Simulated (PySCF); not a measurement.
CBr₃, charge +1, singlet, at a GFN2-xTB geometry (a state made from the parent by changing its charge); CASSCF(4,6)/STO-3G (PySCF).

PySCF was given this input:
```python
from pyscf import gto, scf, mcscf
import numpy

mol = gto.M(
    atom='''
Br   -0.902070    1.581378   -0.022215
C    -0.000305    0.000111    0.021466
Br   -0.918395   -1.572098   -0.006118
Br    1.820518   -0.009299    0.024652
''',
    basis='sto-3g',
    charge=1,
    spin=0,
    verbose=4,
)

mf = scf.RHF(mol)
mf.kernel()
mc = mcscf.CASSCF(mf, 6, 4)
mc.fix_spin_(ss=0.0)
mc.kernel()
occ = numpy.linalg.eigvalsh(mc.fcisolver.make_rdm1(mc.ci, mc.ncas, mc.nelecas))[::-1]
ss = mc.fcisolver.spin_square(mc.ci, mc.ncas, mc.nelecas)[0]
print('natural occupations', occ.round(4), ' <S^2>', round(ss, 4))
```

Predict the main parts of the log of this PySCF run.


```
PySCF version 2.14.0

[INPUT] verbose = 4
[INPUT] num. atoms = 4
[INPUT] num. electrons = 110
[INPUT] charge = 1
[INPUT] spin (= nelec alpha-beta = 2S) = 0
[INPUT] symmetry False subgroup None
[INPUT] Mole.unit = angstrom
[INPUT] Symbol           X                Y                Z      unit          X                Y                Z       unit  Magmom
[...]
nuclear repulsion = 799.767917103101
number of shells = 27
number of NR pGTOs = 177
number of NR cGTOs = 59
basis = sto-3g
ecp = {}

******** <class 'pyscf.scf.hf.RHF'> ********
method = RHF
initial guess = minao
damping factor = 0
level_shift factor = 0
DIIS = <class 'pyscf.scf.diis.CDIIS'>
diis_start_cycle = 1
diis_space = 8
diis_damp = 0
SCF conv_tol = 1e-09
SCF conv_tol_grad = None
SCF max_cycles = 50
direct_scf = True
direct_scf_tol = 1e-13
Set gradient conv threshold to 3.16228e-05
Initial guess from minao.
init E= -7660.56867440869
[...]
cycle= 1 E= -7670.8181241675  delta_E= -10.2  |g|= 0.934  |ddm|= 3.04
[...]
cycle= 2 E= -7670.89448173368  delta_E= -0.0764  |g|= 0.85  |ddm|= 2.43
[...]
cycle= 3 E= -7671.1379423274  delta_E= -0.243  |g|= 0.0348  |ddm|= 1.18
[...]
cycle= 4 E= -7671.13883849684  delta_E= -0.000896  |g|= 0.0125  |ddm|= 0.0886
[...]
cycle= 5 E= -7671.13900597631  delta_E= -0.000167  |g|= 0.00401  |ddm|= 0.0429
[...]
cycle= 6 E= -7671.13902922572  delta_E= -2.32e-05  |g|= 0.000659  |ddm|= 0.0209
[...]
cycle= 7 E= -7671.13902953723  delta_E= -3.12e-07  |g|= 5.97e-05  |ddm|= 0.00231
[...]
cycle= 8 E= -7671.1390295392  delta_E= -1.97e-09  |g|= 1.23e-06  |ddm|= 0.000175
[...]
cycle= 9 E= -7671.13902953922  delta_E= -2e-11  |g|= 2.67e-07  |ddm|= 3.16e-06
[...]
Extra cycle  E= -7671.1390295392  delta_E= 1.64e-11  |g|= 1.22e-07  |ddm|= 8.18e-07
converged SCF energy = -7671.1390295392

******** <class 'pyscf.mcscf.mc1step.CASSCF'> ********
CAS (2e+2e, 6o), ncore = 53, nvir = 0
max_cycle_macro = 50
max_cycle_micro = 4
conv_tol = 1e-07
conv_tol_grad = None
orbital rotation max_stepsize = 0.02
orbital rotation threshold for CI restart = 0.01
augmented hessian ah_max_cycle = 30
augmented hessian ah_conv_tol = 1e-12
augmented hessian ah_linear dependence = 1e-14
augmented hessian ah_level shift = 1e-08
augmented hessian ah_start_tol = 2.5
augmented hessian ah_start_cycle = 3
augmented hessian ah_grad_trust_region = 3
kf_trust_region = 3
kf_interval = 4
ci_response_space = 4
ci_grad_trust_region = 3
with_dep4 0
natorb = False
canonicalization = True
sorting_mo_energy = False
ao2mo_level = 2
[...]
CASCI E = -7671.14229540106  S^2 = 0.0000000
[...]
               |grad[o]|=0.0278  |grad[c]|=0.0485  |ddm|=0.0366  |maxRot[o]|=0.223
macro iter   4 ( 21 JK    4 micro), CASSCF E = -7671.17631695295  dE = -6.60858576e-03  S^2 = 0.0000000
               |grad[o]|=0.0276  |grad[c]|=0.0461  |ddm|=0.0126  |maxRot[o]|=0.129
macro iter   5 ( 21 JK    4 micro), CASSCF E = -7671.18211875138  dE = -5.80179843e-03  S^2 = 0.0000000
               |grad[o]|=0.0188  |grad[c]|=0.0226  |ddm|=0.00864  |maxRot[o]|=0.223
macro iter   6 ( 19 JK    4 micro), CASSCF E = -7671.18449220490  dE = -2.37345351e-03  S^2 = 0.0000000
               |grad[o]|=0.00931  |grad[c]|=0.00647  |ddm|=0.00866  |maxRot[o]|=0.159
macro iter   7 ( 18 JK    4 micro), CASSCF E = -7671.18457985450  dE = -8.76496088e-05  S^2 = 0.0000000
               |grad[o]|=0.00399  |grad[c]|=0.00867  |ddm|=0.0138  |maxRot[o]|=0.0479
macro iter   8 ( 14 JK    4 micro), CASSCF E = -7671.18476970228  dE = -1.89847777e-04  S^2 = 0.0000000
               |grad[o]|=0.00356  |grad[c]|=0.00433  |ddm|=0.00622  |maxRot[o]|=0.0301
macro iter   9 ( 16 JK    4 micro), CASSCF E = -7671.18472303021  dE =  4.66720703e-05  S^2 = 0.0000000
               |grad[o]|=0.00204  |grad[c]|=0.00362  |ddm|=0.00663  |maxRot[o]|=0.0443
macro iter  10 ( 19 JK    4 micro), CASSCF E = -7671.18485815915  dE = -1.35128940e-04  S^2 = 0.0000000
               |grad[o]|=0.00251  |grad[c]|=0.00332  |ddm|=0.00172  |maxRot[o]|=0.0566
macro iter  11 ( 15 JK    4 micro), CASSCF E = -7671.18492846403  dE = -7.03048790e-05  S^2 = 0.0000000
               |grad[o]|=0.00129  |grad[c]|=0.000917  |ddm|=0.00525  |maxRot[o]|=0.0669
macro iter  12 (  8 JK    2 micro), CASSCF E = -7671.18493509125  dE = -6.62721504e-06  S^2 = 0.0000000
               |grad[o]|=0.000662  |grad[c]|=0.000332  |ddm|=0.000344  |maxRot[o]|=0.00879
macro iter  13 (  3 JK    1 micro), CASSCF E = -7671.18493517556  dE = -8.43137968e-08  S^2 = 0.0000000
               |grad[o]|=6.27e-05  |grad[c]|=0.000141  |ddm|=5.7e-05  |maxRot[o]|=0.000822
1-step CASSCF converged in  13 macro (217 JK  47 micro) steps
CASSCF canonicalization
Density matrix diagonal elements [1.93607737e+00 1.96279193e+00 6.41652905e-02 1.42961574e-02
 2.12713697e-02 1.39787913e-03]
CASSCF energy = -7671.18493517556
CASCI E = -7671.18493517556  E(CI) = -5.52705331806828  S^2 = 0.0000000
natural occupations [1.9633e+00 1.9487e+00 5.1500e-02 3.5600e-02 5.0000e-04 4.0000e-04]  <S^2> 0.0
```
